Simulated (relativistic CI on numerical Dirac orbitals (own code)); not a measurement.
**What each ingredient does to the levels of Hs69+**

Base calculation: Dirac-Coulomb-Breit CI, separate exchange-only KLI orbitals for each configuration, a model potential for QED, unscaled Slater integrals.

CI space (outside the closed core [Ar] 3d10): 4s²4p⁶4d³, 4s²4p⁶4d²4f, 4s²4p⁵4d⁴, 4s²4p⁵4d³4f, 4s4p⁶4d⁴, 4s4p⁶4d³4f, 4s²4p⁶4d4f5s, 4s²4p⁶4d²5s, 4s²4p⁶4d²5p, 4s²4p⁵4d³5s, 4s²4p⁶4d²5f, 4s²4p⁶4d5s5p, 4p⁶4d⁴4f, 4s4p⁶4d²4f5s, 4s²4p⁶4d²6s, 4s²4p⁶4d²6p, 4s²4p⁶4d²6f, 4s²4p⁶4d²7p, 4s²4p⁶4d4f², 4s²4p⁶4f³, 4s²4p⁵4d4f³, 4s4p⁶4d4f³, 4s²4p⁶4f²5s, 4p⁶4d⁵, 4p⁵4d⁶, 4p⁵4d⁵4f, 4s²4p⁶4d5s², 4s²4p⁶4f5s², 4s²4p⁵4d4f5s², 4s4p⁶4d4f5s². Double excitations out of closed p, d and f shells are left out; levels of such configurations are missing from the list, as are those of other unlisted configurations, and high levels can miss mixing partners. These lack a partner that the ground configuration has and come out too high: 4s²4p⁶4d²5p, 4s²4p⁵4d³5s, 4s²4p⁶4d²5f, 4s²4p⁶4d²6s, 4s²4p⁶4d²6p.

Variants: (1) P86 correlation estimate; (2) QED terms removed; (3) only the first configuration. Shifts of the energy above 4s²4p⁶4d³ ²D3/2, in eV, for the lowest level and the first level of each name with at least 55 % of one term (blank where a level changes its place among those of its configuration and J or its character, or is not in the variant):

```
             Level     Base    Δ(1)    Δ(2)    Δ(3)
   4s²4p⁶4d³ ²D3/2    0.000   0.000   0.000   0.000
   4s²4p⁶4d³ ⁴F5/2  126.942  +0.001  -0.246  +0.022
   4s²4p⁶4d³ ⁴F7/2  259.875  +0.001  -0.492  +0.038
  4s²4p⁶4d³ ²H11/2  270.011  +0.002  -0.493  +0.256
   4s²4p⁶4d³ ²F7/2  275.892  +0.001  -0.491  +0.385
4s²4p⁶4d²4f ⁴I°9/2  470.298  +2.213  +0.186        
 4s²4p⁵4d⁴ ²K°15/2  563.403  +0.228  +1.085
```

At this charge energies of transitions that change n are usually good to better than 1 %, and those within a shell (Δn = 0) to a few per cent.

Ionisation energy from the two ground configurations alone: base 5115.44 eV; P86 correlation estimate 5117.62 eV. The NIST ASD value (theoretical) is 5110 eV.

LS names give the leading component of a level, which can be under half, so a name can repeat, a term be missing and a line seem to break the LS rules.

Timing: 4 timed runs behind this took 0.097 to 20 s of wall time each, on one thread of Intel Xeon Platinum 8488C (Sapphire Rapids). The hosts were shared with other jobs.
